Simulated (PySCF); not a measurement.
PySCF input:

```python
from pyscf import gto, scf, dft

mol = gto.M(
    atom='''
    Be    0.15407420    0.14286627    0.01800058
    H     0.21621437   -0.96451612    0.86310910
    H    -0.83251117    0.39305104   -0.93511142
    ''',
    basis='def2-tzvpd',
    charge=-1,
    spin=1,
    verbose=4,
)

mf = dft.UKS(mol, xc='m06l').density_fit(auxbasis='def2-universal-jkfit')
mf.grids.level = 4
mf.conv_tol = 1e-9
mf.max_cycle = 100
mf.max_memory = 1500
mf.kernel()
if not mf.converged:
    mf = mf.newton()
    mf.kernel(mf.make_rdm1())
for _ in range(2):
    mo, _, stable, _ = mf.stability(return_status=True)
    if stable:
        break
    mf.kernel(mf.make_rdm1(mo, mf.mo_occ))
mf.analyze()
```

**Question.** Which total energy does the run end on?

**Answer.** -15.89122 Eh (M06-L/def2-TZVPD).
